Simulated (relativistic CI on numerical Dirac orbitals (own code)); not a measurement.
Method of calculation: Dirac-Coulomb-Breit CI, orbitals from a KLI potential per configuration, model QED, unscaled Slater integrals (own radial code, finite nucleus).

The strongest absorption lines from the ground level of an ion, among the configurations computed and to levels below about 46100 eV (vacuum wavelength in nm, gf): 0.03315 (0.2), 0.04097 (0.097), 0.04098 (0.11), 0.04139 (0.83), 0.04477 (0.11), 0.04495 (0.37), 0.13154 (0.37), 0.13161 (0.72).

**Question.** Which ion is it?
A. Bh CV
B. Bh CIII
C. Pa LXXXVII
D. Bh CI

**Answer.** B. Bh CIII has 5 electrons and the ground level 2s2.2p 2P°_1/2; the strongest line goes to 2s2.3d 2D_3/2. The pattern of lines fixes the number of electrons, and along that sequence the line energies rise steadily with the charge (about as its square where n changes within one kind of shell, about linearly where n is kept but much faster in heavy ions where fine structure, which grows about as Z⁴, sets the gap, and irregularly where shells cross), which fixes Z. Configurations outside the model, such as inner-shell arrays, can give stronger lines. At this charge energies of transitions that change n are usually good to better than 1 %, and those within a shell (Δn = 0) to a few per cent.

LS names give the leading component of a level, which can be under half, so a name can repeat, a term be missing and a line seem to break the LS rules.

Run time: the run behind this took 0.41 s on one thread (processor not recorded).
